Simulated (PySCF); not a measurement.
Intended: CsI, charge +1, doublet, geometry from GFN2-xTB (such geometries of metal compounds can be far from the true shape) (a state made from the parent by changing its charge; the spin is typed, not shown lowest) (core potentials on Cs, I), PBE0/def2-SVPD, IEF-PCM(water) (PySCF).

The PySCF input:
```python
from pyscf import gto, scf, dft, solvent

mol = gto.Mole()
mol.atom = '''
    Cs   -0.00000000   -0.00000000   -1.82880050
    I     0.00000000    0.00000000    1.89781184
'''
mol.basis = 'def2-svpd'
mol.ecp = {'Cs': 'def2-svpd', 'I': 'def2-svpd'}
mol.charge = 1
mol.spin = 1
mol.verbose = 4
mol.build()

mf = dft.UKS(mol)
mf.xc = 'pbe0'
mf = mf.PCM()
mf.with_solvent.method = 'IEF-PCM'
mf.with_solvent.eps = 'water'
mf.kernel()
```

It wrote (shortened):

```
DIIS = <class 'pyscf.scf.diis.CDIIS'>
diis_start_cycle = 1
diis_space = 8
diis_damp = 0
SCF conv_tol = 1e-09
SCF conv_tol_grad = None
SCF max_cycles = 50
direct_scf = True
direct_scf_tol = 1e-13
number electrons alpha = 17  beta = 16
XC library pyscf.dft.libxc version 7.1.2
    S. Lehtola, C. Steigemann, M. J. T. Oliveira, and M. A. L. Marques,  SoftwareX 7, 1–5 (2018)
XC functionals = pbe0
    C. Adamo and V. Barone,  J. Chem. Phys. 110, 6158 (1999)
    M. Ernzerhof and G. E. Scuseria,  J. Chem. Phys. 110, 5029 (1999)
radial grids:
    Treutler-Ahlrichs [JCP 102, 346 (1995); DOI:10.1063/1.469408] (M4) radial grids

becke partition: Becke, JCP 88, 2547 (1988); DOI:10.1063/1.454033
pruning grids: <function nwchem_prune>
grids dens level: 3
symmetrized grids: False
atomic radii adjust function: <function treutler_atomic_radii_adjust>
small_rho_cutoff = 0
******** <class 'pyscf.solvent.pcm.PCM'> (In testing) ********

WARN: PCM is an experimental feature. It is still in testing.
Features and APIs may be changed in the future.

lebedev_order = 29 (302 grids per sphere)
eps = water
frozen = False
Set gradient conv threshold to 3.16228e-05
tot grids = 45672
Traceback (most recent call last):
  File "input.py", line 20, in <module>
  File "<string>", line 2, in kernel
  File "site-packages/pyscf/scf/hf.py", line 2099, in scf
  File "site-packages/pyscf/scf/hf.py", line 132, in kernel
  File "site-packages/pyscf/solvent/_attach_solvent.py", line 88, in get_veff
  File "site-packages/pyscf/solvent/ddcosmo.py", line 764, in kernel
  File "site-packages/pyscf/solvent/pcm.py", line 470, in _get_vind
  File "site-packages/pyscf/solvent/pcm.py", line 433, in build
TypeError: unsupported operand type(s) for -: 'str' and 'float'
```

Problem. Diagnose this run.

Solution. Eps was given the solvent's name. The program stops before any SCF cycle: `TypeError: unsupported operand type(s) for -: 'str' and 'float'`. Mend: 78.3553.
```diff
 mf.with_solvent.method = 'IEF-PCM'
-mf.with_solvent.eps = 'water'
+mf.with_solvent.eps = 78.3553
 mf.kernel()
```
The mended run converges to -317.75165 Eh.
